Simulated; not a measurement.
Reactions of `CO[SiH](N)O[SiH3]`.

Program: an electronic-structure code. Geometries: PBE0-D4/def2-TZVP. ΔE: electronic, gas phase. CCSD(T)/CBS adds triple-zeta CCSD(T) − MP2 to the extrapolated MP2 energy (def2 sets, frozen cores). This one scheme is used for every species. Functionals use def2-TZVPP. def2 core potentials past Kr. For Ge, In, Ta outer-core shells are correlated without core-valence functions, which leaves a few kJ/mol of doubt a bond. Scalar relativity is left out up to krypton. Each species was taken in one conformer, which may not be the lowest.

```
                                                                                             reaction  CCSD(T)/CBS(def2) (eV)
`CO[SiH](N)O[SiH3]` + `[OH][Ta](=[S])([Cl])[Cl]` → `CO[SiH](Cl)O[SiH3]` + `[NH2][Ta]([OH])(=[S])[Cl]`                    0.18
                         `CO[SiH](N)O[SiH3]` + `N[SiH](F)CO` → `CO[Si@@H](N)[Si@H](N)F` + `OCO[SiH3]`                       ?
                             `CO[SiH](N)O[SiH3]` + `C=[CH][ZnH]` → `C=C[SiH](N)OC` + `[SiH3][O][ZnH]`                    0.36
                   `CO[SiH](N)O[SiH3]` + `C[SiH2][AlH][OH]` → `C[SiH2][AlH][O][SiH3]` + `CO[SiH](N)O`                   -0.02
              `CO[SiH](N)O[SiH3]` + `C[O][In]([F])[SH]` → `CO[SiH](F)O[SiH3]` + `C[O][In]([NH2])[SH]`                       ?
                       `CO[SiH](N)O[SiH3]` + `[OH][AlH][OH]` → `CO[SiH](O)O[SiH3]` + `[NH2][AlH][OH]`                   -0.01
                      `CO[SiH](N)O[SiH3]` + `[SH][GeH2][Cl]` → `CO[SiH](N)Cl` + `[SiH3][O][GeH2][SH]`                    0.51
                            `CO[SiH](N)O[SiH3]` + `OB1N[SiH2]1` → `[SiH3]OB1N[SiH2]1` + `CO[SiH](N)O`                       ?
                                             `CO[SiH](N)O[SiH3]` + `CCS` → `CO[SiH2]N` + `[SiH3]OCCS`                    2.29
                      `CO[SiH](N)O[SiH3]` + `CS[SiH2][SiH3]` → `CO[SiH](N)[SiH3]` + `CS[SiH2]O[SiH3]`                    0.30
```

**Question.** Fill in the missing values. (Best estimate.)

**Answer.** The calculation gave: `CO[SiH](N)O[SiH3]` + `N[SiH](F)CO` → `CO[Si@@H](N)[Si@H](N)F` + `OCO[SiH3]`: +2.07 eV; `CO[SiH](N)O[SiH3]` + `C[O][In]([F])[SH]` → `CO[SiH](F)O[SiH3]` + `C[O][In]([NH2])[SH]`: -0.48 eV; `CO[SiH](N)O[SiH3]` + `OB1N[SiH2]1` → `[SiH3]OB1N[SiH2]1` + `CO[SiH](N)O`: +0.09 eV.

Largest T1 diagnostic: 0.020, for `[NH2][Ta]([OH])(=[S])[Cl]`.

Wall times of runs on species here (6 to 16 atoms): PBE0-D4/def2-TZVPP single point (30 runs), 0.45 to 21 s each on 2 to 4 threads, plus one NVIDIA H100 GPU for 7 of the runs; PBE0-D4/def2-TZVP relaxation (30 runs), 2.6 s to 4 min each on 2 to 4 threads, plus one NVIDIA H100 GPU for 8 of the runs; CCSD(T)/def2-TZVPP single point (28 runs), 2.7 s to 7.1 min each on 2 to 4 threads, plus one NVIDIA H100 GPU for 8 of the runs; PBE0-D4/def2-TZVP vibrational analysis (18 runs), 11 s to 6.7 min each on 2 to 4 threads, plus one NVIDIA H100 GPU for one of the runs. They ran on various AMD EPYC, Arm Neoverse and Intel Xeon processors (where recorded). Some hosts and some GPUs were shared with other jobs. The program was a development build.
